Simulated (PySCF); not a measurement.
Compounds:
1. SMILES CCn1nncc1C, C5H9N3
2. SMILES NN([SiH3])C1CC1, C3H10N2Si
3. `C([C@@H]1OC(=O)C(F)=C1)(F)(F)F`, C5H2F4O2
4. SMILES [SiH3]CC1=CC=C(Cl)[SiH2]1, C5H9ClSi2
5. `CCc1nncn1C`, C5H9N3
6. `InChI=1S/C5H3FOP2/c6-4-2-8-3-9-5(4)1-7/h1-3H`

[PySCF 2.14.0 with density-fitted response routines: PBE0/pcSseg-1 with gauge-including orbitals; geometry from GFN2-xTB; relativity neglected; isolated molecule; fast rotation and ring inversion assumed for equivalent nuclei; one conformer]

Chemical shifts δ = σref − σ; ¹H and ¹³C vs TMS, all at this level. Shifts are as computed. Against solution values, carbons near 30 ppm lie about +3 ppm off and those near 130 ppm about +5 ppm; carbons on Cl a further +6 ppm. Of 1211 compounds with measured shifts, 218 miss one by over three times the rms of a fit or turn the order of signals round; such compounds aren't used in these exercises. Carbons bonded to Cl come out too deshielded. OH and NH positions are gas-phase values without hydrogen bonding to other molecules.

(1) Which show a ¹³C signal between 60 and 100 ppm?

(2) Which show a ¹³C signal above 185 ppm?

(3) Which give exactly 2 ¹³C signals?

## Answers

(1) 3 (77.3: allylic sp3 CH bonded to O).

(2) 6 (193.4, 193.1: aldehyde carbonyl carbon, aromatic CH).

(3) 2 (δ 40.4, 6.6).

Time and hardware: 6 timed runs behind this (PBE0/pcSseg-1 NMR shielding; inputs of 12 to 17 atoms) took 20 to 77 s of wall time each (median 38 s), on one thread of Arm Neoverse V1 or Arm Neoverse V2 (where recorded). Some hosts were shared with other jobs, which can slow a run.
